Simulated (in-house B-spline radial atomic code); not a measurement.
Ionising Np with different functionals

Computed with a B-spline radial code for spherical atoms: scalar-relativistic (spin-free X2C) Hamiltonian, Fermi nucleus of rms radius 5.74355 fm, spin-polarised at highest spin, spherical fractional occupations for the functionals, the average over the highest-spin determinants for Hartree-Fock. The ionisation energy is the difference of two self-consistent energies, [Rn] 5f4 6d1 7s2 → [Rn] 5f4 6d1 7s1, without Breit or QED terms; ε is the level of the shell that loses the electron (its least bound occupied spin orbital). There is no spin-orbit coupling in this Hamiltonian.

Hybrids are left out here: with spherical fractional occupations of an open shell their exact exchange keeps a self-interaction that integer-occupation calculations don't have.

```json
{"method": "Hartree-Fock", "rung": "Hartree-Fock", "ΔSCF (eV)": "4.88", "-ε(7s) (eV)": "5.07"}
{"method": "LDA VWN5", "rung": "LDA", "ΔSCF (eV)": "?", "-ε(7s) (eV)": "?"}
{"method": "LDA PW92", "rung": "LDA", "ΔSCF (eV)": "6.40", "-ε(7s) (eV)": "4.07"}
{"method": "LDA exchange-only", "rung": "LDA", "ΔSCF (eV)": "5.12", "-ε(7s) (eV)": "3.05"}
{"method": "PBE", "rung": "GGA", "ΔSCF (eV)": "6.09", "-ε(7s) (eV)": "3.85"}
{"method": "PBEsol", "rung": "GGA", "ΔSCF (eV)": "6.07", "-ε(7s) (eV)": "3.88"}
{"method": "BLYP", "rung": "GGA", "ΔSCF (eV)": "6.21", "-ε(7s) (eV)": "3.82"}
{"method": "RPBE", "rung": "GGA", "ΔSCF (eV)": "6.02", "-ε(7s) (eV)": "3.77"}
{"method": "PW91", "rung": "GGA", "ΔSCF (eV)": "6.13", "-ε(7s) (eV)": "3.89"}
{"method": "BP86", "rung": "GGA", "ΔSCF (eV)": "6.28", "-ε(7s) (eV)": "4.02"}
{"method": "AM05", "rung": "GGA", "ΔSCF (eV)": "6.03", "-ε(7s) (eV)": "3.81"}
{"method": "OLYP", "rung": "GGA", "ΔSCF (eV)": "5.90", "-ε(7s) (eV)": "3.52"}
{"method": "TPSS", "rung": "meta-GGA", "ΔSCF (eV)": "5.92", "-ε(7s) (eV)": "3.77"}
{"method": "SCAN", "rung": "meta-GGA", "ΔSCF (eV)": "?", "-ε(7s) (eV)": "?"}
{"method": "r2SCAN", "rung": "meta-GGA", "ΔSCF (eV)": "5.72", "-ε(7s) (eV)": "3.88"}
{"method": "revTPSS", "rung": "meta-GGA", "ΔSCF (eV)": "5.93", "-ε(7s) (eV)": "3.80"}
```

What does SCAN give?

ΔSCF 5.62 eV, and -ε(7s) = 3.84 eV.

What does LDA VWN5 give?

ΔSCF 6.39 eV, and -ε(7s) = 4.06 eV.

How do they compare with the NIST value?

NIST lists 6.266 eV (measured, ground level to ground level). Errors run from -1.39 to +0.14 eV; BP86 is closest (+0.01 eV), but part of that can be cancellation, since the calculations leave out spin-orbit coupling, Breit-QED terms, multiplet and fine-structure energies. Hartree-Fock also lacks correlation.

Cost: 16 timed runs behind this needed 0.5 to 1 s of wall time each (median 0.55 s), on one thread (processor not recorded).
